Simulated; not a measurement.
Consider the formal exchange of groups at the Si–Si bond: `CO[Si]([SiH3])(Cl)Cl` + `C=C(O)F` → `C=C(O)[SiH3]` + `CO[Si](F)(Cl)Cl`.

Computed with an electronic-structure code on PBE0-D4/def2-TZVP structures; ΔE is electronic, products minus reactants. CBS: MP2 limit from def2 TZ/QZ plus the TZ coupled-cluster correction, frozen cores. DFT in def2-TZVPP. Each species was taken in one conformer, which may not be the lowest.

`CO[Si]([SiH3])(Cl)Cl`:

Z-matrix (Å, degrees):
```
C
O 1 1.416
H 1 1.093 2 110.8
H 1 1.093 2 110.8 3 121.4
H 1 1.090 2 107.7 3 -119.3
Si 2 1.620 1 126.7 3 -60.6
Cl 6 2.058 2 109.8 1 58.1
Si 6 2.327 2 109.2 1 179.9
Cl 6 2.058 2 109.8 1 -58.3
H 8 1.485 6 108.3 2 -179.9
H 8 1.485 6 109.3 2 60.3
H 8 1.485 6 109.3 2 -60.2
```

`C=C(O)F`:

```xyz
7

C     0.431    0.781   -0.582
C    -0.218   -0.133    0.115
O     0.325   -1.163    0.767
F    -1.549   -0.117    0.243
H    -0.117    1.572   -1.068
H     1.506    0.730   -0.660
H    -0.377   -1.671    1.185
```

`C=C(O)[SiH3]`:

Z-matrix (Å, degrees):
```
Si
C 1 1.875
H 1 1.489 2 109.7
H 1 1.489 2 109.7 3 -117.4
H 1 1.482 2 109.4 3 121.3
O 2 1.368 1 119.8 3 58.7
C 2 1.332 1 121.2 3 -121.3
H 6 0.960 2 110.6 1 -0.0
H 7 1.085 2 121.4 1 180.0
H 7 1.081 2 120.3 1 -0.0
```

`CO[Si](F)(Cl)Cl`:

Cartesian coordinates in Å:
```
C 0.337 1.125 -0.822
O 0.203 -0.278 -0.669
Si -0.216 -1.061 0.666
F 0.883 -0.896 1.790
Cl -0.385 -3.016 0.218
Cl -1.945 -0.339 1.441
H 0.536 1.323 -1.874
H 1.169 1.503 -0.223
H -0.582 1.639 -0.528
```

| level | ΔE (kJ/mol) |
| --- | --- |
| B97M-V | -174.2 |
| r2SCANh | -173.9 |
| CCSD/def2-SVP | -156.5 |
| CCSD(T)/def2-TZVPP | -184.9 |

Q: What does CCSD(T)/CBS give? (Estimate.)

A: The calculation gave: -189.1 kJ/mol. The listed levels differ from it by 14.9, 15.2, 32.6, 4.2 kJ/mol.

Largest T1 diagnostic among the species: 0.013.

At CCSD(T), def2-SVP lies +34.2 kJ/mol from the extrapolated value and def2-TZVPP +4.2 kJ/mol. From PBE to PBE0 (25 % exact exchange), in def2-TZVPP and without D4, ΔE moves by −8.1 kJ/mol.

CCSD(T)/CBS has its own doubt, a few kJ/mol and more with outer-core shells, so smaller differences from it don't rank the levels.

Wall-clock times of runs on species here (7 to 12 atoms): PBE0-D4/def2-TZVPP single point (4 runs), 1.8 to 19 s each on 2 to 4 threads; B97M-V/def2-TZVPP single point (4 runs), 4.8 to 44 s each on 2 to 4 threads; PBE0-D4/def2-TZVP relaxation (4 runs), 14 to 52 s each on 2 to 4 threads, plus one NVIDIA H100 GPU for one of the runs; PBE0-D4/def2-TZVP vibrational analysis (3 runs), 56 s to 2.1 min each on 2 to 4 threads. The processor was Arm Neoverse V2 (where recorded). Some hosts and some GPUs were shared, so the times are rough. The program was a development build.
